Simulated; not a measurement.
Reactions of BFH6OSi2 (`FBO[SiH2][SiH3]`).

Gas-phase electronic energies from the program, PBE0-D4/def2-TZVP geometries. CCSD(T)/CBS adds triple-zeta CCSD(T) − MP2 to the extrapolated MP2 energy (def2 sets, frozen cores). This one scheme is used for every species. Functionals use def2-TZVPP. Each species was taken in one conformer, which may not be the lowest.

```
                                                                            reaction  CCSD(T)/CBS(def2) (kcal/mol)
                     `FBO[SiH2][SiH3]` + `COB(O)Cl` → `O[SiH2]OBF` + `COB([SiH3])Cl`                             ?
`FBO[SiH2][SiH3]` + `[NH2][Al]([NH2])[F]` → `[NH2][Al]([F])[NH][SiH3]` + `FBO[SiH3]`                         -14.5
                     `FBO[SiH2][SiH3]` + `F[SiH2]F` → `FBF` + `F[SiH2]O[SiH2][SiH3]`                             ?
                                   `FBO[SiH2][SiH3]` + H–F → `FBF` + `O[SiH2][SiH3]`                          -0.9
                                 `FBO[SiH2][SiH3]` + `BO` → `BOBF` + `O[SiH2][SiH3]`                           7.5
                    `FBO[SiH2][SiH3]` + `O[SiH2]O` → `O[SiH](O)[SiH2][SiH3]` + `OBF`                          19.6
```

Problem. Fill in the missing values. (Best estimate.)

Solution. The program gave: `FBO[SiH2][SiH3]` + `COB(O)Cl` → `O[SiH2]OBF` + `COB([SiH3])Cl`: +5.6 kcal/mol; `FBO[SiH2][SiH3]` + `F[SiH2]F` → `FBF` + `F[SiH2]O[SiH2][SiH3]`: +3.2 kcal/mol.

Largest T1 diagnostic: 0.014, for `BO`.

Wall-clock times of runs on species here (2 to 13 atoms): PBE0-D4/def2-TZVPP single point (17 runs), 0.15 to 5 s each; PBE0-D4/def2-TZVP vibrational analysis (11 runs), 1.2 s to 2.6 min each. They ran on 2 to 4 threads of various AMD EPYC, Arm Neoverse and Intel Xeon processors (where recorded). Some hosts were shared with other jobs. The program was a development build.
